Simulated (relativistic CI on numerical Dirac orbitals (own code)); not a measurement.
Es⁵⁷⁺: sensitivity of the levels to the model

Base calculation: Dirac-Coulomb-Breit CI, orbitals from a KLI potential per configuration, model QED (radiative potential, 1s self-energy scaled to tabulated hydrogen-like ionisation energies), unscaled Slater integrals.

CI space (outside the closed core [Ar] 3d10): 4s2.4p6.4d6, 4s2.4p6.4d5.4f, 4s2.4p5.4d7, 4s2.4p4.4d8, 4s.4p6.4d7, 4s.4p6.4d6.4f, 4p6.4d8, 4s2.4p6.4d5.5s, 4s.4p5.4d8, 4s2.4p6.4d5.5d, 4s2.4p4.4d7.5s, 4s2.4p6.4d4.5s2, 4s2.4p6.4d5.6s, 4s.4p6.4d6.5s, 4p6.4d7.5s, 4s.4p6.4d5.5s2. Levels of other configurations are missing.

Variants: (1) Breit term removed; (2) only the first configuration. Shifts of the energy above 4s2.4p6.4d6 3F_4, in cm⁻¹, for the lowest level and the first level of each name with at least 55 % of one term (blank where a level changes its place among those of its configuration and J or its character, or is not in the variant):

```
            Level     Base    Δ(1)    Δ(2)
 4s2.4p6.4d6 3F_4        0       0       0
 4s2.4p6.4d6 3P_0   129019   -3315  +10442
 4s2.4p6.4d6 3G_5   680021  +13165   -4980
 4s2.4p6.4d6 3H_6   684014  +15075   -6940
 4s2.4p6.4d6 3P_1   785071   +8093   +4165
 4s2.4p6.4d6 3F_3   794152   +9978   +3090
 4s2.4p6.4d6 5D_2  1288137  +19639   -2308
 4s2.4p6.4d6 5D_0  1299087  +18711   -1301
 4s2.4p6.4d6 3H_5  1346156  +24089   -6107
 4s2.4p6.4d6 1I_6  1366354  +26370   -7841
 4s2.4p6.4d6 1S_0  1645082  +17995  +11952
4s2.4p5.4d7 3P°_0  2795388  +16856
```

At this charge energies of transitions that change n are usually good to better than 1 %, and those within a shell (Δn = 0) to a few per cent.

Ionisation energy from the two ground configurations alone: base 3615.73 eV; Breit term removed 3617.92 eV. The NIST ASD value (theoretical) is 3616 eV.

LS names give the leading component of a level, which can be under half, so a name can repeat, a term be missing and a line seem to break the LS rules.

Run times: 3 timed runs behind this needed 0.1 to 2.8 s of wall time each, on one thread (processor not recorded).
